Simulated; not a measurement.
Values are calculated unless marked as measured or tabulated.
Species: the actinium ion Ac80+. Configuration: [He] 2s2 2p5. Level of theory: non-relativistic Kohn-Sham, PBE, spin-polarised, spherical densities, point nucleus; open shells are filled with parallel spins first (spin-orbit coupling, left out, can overturn this in heavy ions); relativity is left out, which matters for an element this heavy (a radial shooting solver on a logarithmic mesh with Libxc functionals).

Unscreened Slater integrals over Kohn-Sham orbitals (cm^-1). They are taken over the spin-up orbitals. Empty in this configuration: 3s.

integral        value
F0(2p,2p)     3395100
F2(2p,2p)     1635300
F0(2p,2s)     3049200
G1(2p,2s)     1680000
F0(2p,1s)     4561700
G1(2p,1s)      916000
F0(2p,3s)     1602900
G1(2p,3s)      172570
F0(2s,2s)     2838000
F0(2s,1s)     3964900
G0(2s,1s)      402790
F0(2s,3s)     1557500
G0(2s,3s)      136470
F0(1s,1s)  1.2127e+07
F0(1s,3s)     1834800
G0(1s,3s)      101730
F0(3s,3s)     1226100

Derived for the open shells (J is the average intra-shell exchange parameter used in DFT+U). 2p: J = F2/5 = 327100 cm^-1.

Timing: the run behind this took 0.06 s on one thread (processor not recorded).
